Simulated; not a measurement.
A set of 12 reactions (ligand exchange), with CCSD(T)/CBS values in kJ/mol:

```json
{"reaction": "`[BH2][Al]1[CH2][CH]1C` + `[SiH3]S` → `BS[SiH3]` + `C[CH]1[CH2][AlH]1`", "ΔE": "-100.7"}
{"reaction": "`[AlH2][CH2][AlH2]` + `[SH][SnH3]` → `[AlH2][S][SnH3]` + `[CH3][AlH2]`", "ΔE": "-106.1"}
{"reaction": "`[AlH2][O]/C=N\\[SiH3]` + `C[Si](O)(F)F` → `C[Si](F)(F)[O][AlH2]` + `O/C=N/[SiH3]`", "ΔE": "-47.1"}
{"reaction": "`O[SiH2][SiH]([SiH3])S` + `O[SiH2]F` → `O[SiH2]O[SiH2]F` + `[SiH3][SiH2]S`", "ΔE": "-126.6"}
{"reaction": "`CBOCO` + `O=CO` → `CBOC=O` + `OCO`", "ΔE": "29.8"}
{"reaction": "`[BH2][Sb]([CH3])[CH3]` + HCl → `BCl` + `[CH3][SbH][CH3]`", "ΔE": "-89.1"}
{"reaction": "`[F][Zn][GaH2]` + `NB1CS1` → `[GaH2][NH]B1CS1` + `[F][ZnH]`", "ΔE": "-3.4"}
{"reaction": "`[CH3][Ge]([F])([F])[AlH2]` + `C=C(N)[SiH3]` → `C=C([SiH3])[NH][AlH2]` + `[CH3][GeH]([F])[F]`", "ΔE": "-79.8"}
{"reaction": "`O[SiH2][O][AlH2]` + `O[SiH](F)F` → `O[SiH2]O[SiH](F)F` + `[OH][AlH2]`", "ΔE": "5.0"}
{"reaction": "`BC(O)CC` + `OB(S)Cl` → `BSB(O)Cl` + `CCCO`", "ΔE": "-67.5"}
{"reaction": "`C=C=C([SiH3])Cl` + `FCS` → `FCS[SiH3]` + `C=C=CCl`", "ΔE": "-38.9"}
{"reaction": "`CC(=O)O[SiH3]` + `[OH][Mg][Cl]` → `[SiH3][O][Mg][Cl]` + `CC(=O)O`", "ΔE": "-40.5"}
```

Gas-phase electronic energies from the program, PBE0-D4/def2-TZVP geometries. CCSD(T)/CBS is the MP2 limit (def2-TZVPP, def2-QZVPP) plus CCSD(T) − MP2 in def2-TZVPP, frozen cores. This one scheme is used for every species. Double bonds are as drawn, so ΔE can hold a change between cis and trans. DFT in def2-TZVPP. B3LYP here is the variant with VWN-RPA as its local correlation; programs differ in this. Elements past krypton have def2 core potentials. For Ga, Ge, Mg, Sb, Sn outer-core shells are correlated without core-valence functions, which leaves a few kJ/mol of doubt a bond. Scalar relativity is left out up to krypton. One conformer a species, not always the lowest. Close contacts that the SMILES don't draw, and that count in the energies: O···B 1.67 Å in `BC(O)CC`.

(1) Give the mean, mean absolute and largest difference (level minus CCSD(T)/CBS, kJ/mol) for: PBE-D4, r2SCAN-D4, B3LYP-D4, ωB97X-V, ωB97M-V, PBE, B3LYP, HF/def2-TZVPP, SCS-MP2/def2-TZVPP, CCSD(T)/def2-TZVPP, HF/def2-QZVPP, MP2/def2-QZVPP, SCS-MP2/def2-QZVPP, HF/CBS(def2). (Estimate.)

The largest T1 diagnostic in the set is 0.020, for `[BH2][Al]1[CH2][CH]1C` (customary mark 0.02).

CCSD(T)/CBS is a level of theory with its own doubt, and the functionals carry their triple-zeta basis error, so these figures describe this set and don't rank the functionals.

Answers

(1) Computed: 
```
             level  mean  mean absolute  largest
            PBE-D4   8.1            8.6     28.7
         r2SCAN-D4   2.3            3.7     13.2
          B3LYP-D4   1.6            3.2     -7.3
           ωB97X-V   0.2            2.8     -8.4
           ωB97M-V   0.4            3.4     -9.3
               PBE   8.2            9.4     24.3
             B3LYP   1.8            5.5     13.8
     HF/def2-TZVPP  -8.2            9.6    -33.6
SCS-MP2/def2-TZVPP  -3.6            4.7    -13.2
CCSD(T)/def2-TZVPP  -0.4            2.5     -9.8
     HF/def2-QZVPP  -8.7           10.1    -37.0
    MP2/def2-QZVPP  -2.8            3.8    -12.5
SCS-MP2/def2-QZVPP  -3.6            4.0    -11.2
      HF/CBS(def2)  -8.8           10.1    -37.4
```

Wall-clock times of runs on species here (2 to 14 atoms): PBE-D4/def2-TZVPP single point (48 runs), 0.25 to 4.9 s each on 2 to 4 threads; B3LYP-D4/def2-TZVPP single point (48 runs), 0.25 to 9.5 s each on 2 to 4 threads; wB97X-V/def2-TZVPP single point (48 runs), 0.6 to 16 s each on 2 to 4 threads; MP2/def2-QZVPP single point (39 runs), 4.4 to 50 s each on 2 to 4 threads, plus one NVIDIA H100 GPU for one of the runs; PBE0-D4/def2-TZVP relaxation (48 runs), 0.65 to 96 s each on 2 to 4 threads, plus one NVIDIA H100 GPU for one of the runs; PBE0-D4/def2-TZVP vibrational analysis (38 runs), 1.5 s to 3.4 min each on 2 to 4 threads, plus one NVIDIA H100 GPU for one of the runs. They ran on various AMD EPYC, Arm Neoverse and Intel Xeon processors (where recorded). Some hosts and some GPUs were shared, and the program was a development build.
